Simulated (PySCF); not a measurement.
## What settings do to a single point of [Pb(CCH)3]−

The sound run of [Pb(CCH)3]− (singlet) uses PySCF 2.14.0, RKS BP86, Pb def2-SVP with ECP60, C def2-SVP, H def2-SVP; non-relativistic Hamiltonian with scalar-relativistic core potentials where named; density fitting; no spin-orbit coupling, grid (50, 194), threshold 1e-8 Eh and 55 cycles, at the relaxed geometry:

```xyz
10

Pb    0.0000    0.0000    0.6619
C     2.0061    0.0000   -0.5639
C     3.1734    0.0000   -0.9809
H     4.1765    0.0001   -1.3890
C    -1.0031    1.7373   -0.5639
C    -1.5867    2.7482   -0.9809
H    -2.0883    3.6170   -1.3890
C    -1.0030   -1.7373   -0.5639
C    -1.5866   -2.7482   -0.9809
H    -2.0882   -3.6170   -1.3890
```

There Pb1 has a Mulliken charge of 0.30 e and the dipole about the centre of mass is 4.12 D. Each run below changes one thing and starts from free metal ions and neutral atoms unless it says otherwise; with 55 cycles, smearing, a level shift and second-order steps follow where DIIS fails, and their cycles count. Energy shifts count from the sound run.

```tsv
change	outcome	cycles	energy shift (eV)	largest force component (eV/Å)	charge on Pb1 (e)	dipole about the centre of mass (D)
spin (2S) set to 1, limit 90 cycles	refused	–	–	–	–	–
threshold 1e-05	converged	10	0.0000	0.01	0.30	4.12
```

(1) One further run converged with energy shift (eV) 200.68, largest force component (eV/Å) 708.64, charge on Pb1 (e) 0.70, dipole about the centre of mass (D) 9.55. Which change was it?
A. grid (99, 590)
B. start from a density of up to 30 smeared cycles (not counted)
C. C9 put 0.8 Å from Pb1, limit 63 cycles

(2) And the other changes listed?

Unsound on purpose, so not properties of the compound: C9 put 0.8 Å from Pb1, limit 63 cycles.

Forces carry noise of the integration grid, about 0.01 to 0.03 eV/Å.

Answers

(1) C.

(2) 
| change | outcome | cycles | energy shift (eV) | largest force component (eV/Å) | charge on Pb1 (e) | dipole about the centre of mass (D) |
| --- | --- | --- | --- | --- | --- | --- |
| start from a density of up to 30 smeared cycles (not counted) | converged | 8 | 0.0000 | 0.02 | 0.30 | 4.12 |
| grid (99, 590) | converged | 13 | -0.0031 | 0.01 | 0.30 | 4.12 |

Cost: 6 of the runs behind this (PySCF; inputs of 10 atoms) took 5.7 to 53 s of wall time each (median 15 s), on 2 threads of Arm Neoverse V2. The hosts were shared, so the times are rough.
